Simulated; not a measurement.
All-electron atom: neutral promethium in [Xe] 4f5 6s2 (the NIST ground configuration). Method: scalar-relativistic Kohn-Sham, r2SCAN, spin-unpolarised, spherical densities, finite nucleus; meta-GGA in the generalised Kohn-Sham scheme; Fermi nuclear charge, rms radius 4.962 fm; computed with a radial shooting solver on a logarithmic mesh with Libxc functionals.

Local quantities along the radius. ELF = 1/(1 + alpha^2) is the electron localisation function; alpha = (tau - tau_W)/tau_unif compares the Pauli kinetic energy density with that of the uniform gas. tau is taken from the large components.

```
   r/bohr * ELF (the largest magnitude, 0.999, reaches the edge; | marks zero)
 0.001533 |                                                      *
 0.001785 |                                                      *
 0.002078 |                                                      *
 0.002439 |                                                      *
 0.002839 |                                                      *
 0.003332 |                                                      *
 0.003879 |                                                      *
 0.004516 |                                                      *
 0.005299 |                                                      *
 0.006169 |                                                      *
 0.007239 |                                                      *
 0.008428 |                                                      *
 0.009811 |                                                     *
  0.01151 |                                                     *
   0.0134 |                                                    *
  0.01573 |                                                  *
  0.01831 |                                             *
  0.02132 |                                      *
  0.02502 |                           *
  0.02912 |                    *
  0.03418 |                 *
  0.03979 |                   *
  0.04632 |                          *
  0.05436 |                                  *
  0.06328 |                                       *
  0.07426 |                                        *
  0.08645 |                                    *
   0.1006 |                            *
   0.1181 |                   *
   0.1375 |                  *
   0.1601 |                         *
   0.1878 |                                   *
   0.2187 |                                        *
   0.2566 |                                      *
   0.2987 |                           *
   0.3478 |             *
   0.4081 |            *
   0.4751 |                           *
   0.5575 |                                      *
   0.6491 |                                       *
   0.7556 |                                 *
   0.8867 |                     *
    1.032 |               *
    1.211 |                   *
     1.41 |                             *
    1.642 |                                  *
    1.927 |                               *
    2.243 |                    *
    2.632 |        *
    3.064 |    *
    3.567 |         *
    4.186 |                               *
    4.873 |                                              *
    5.719 |                                                   *
    6.658 |                                                    *
    7.751 |                                                   *
    9.096 |                                               *
    10.59 |                               *
    12.43 |      *
```

On this mesh the ELF has minima near r = 0.034, 0.14, 0.41, 1.0, 3.1 bohr, which separate the shells, and maxima near 0.074 (0.74), 0.22 (0.75), 0.65 (0.73), 1.6 (0.64), 6.7 (0.96).

Cost: the calculation behind this took 0.22 s (wall time) on one thread (processor not recorded).
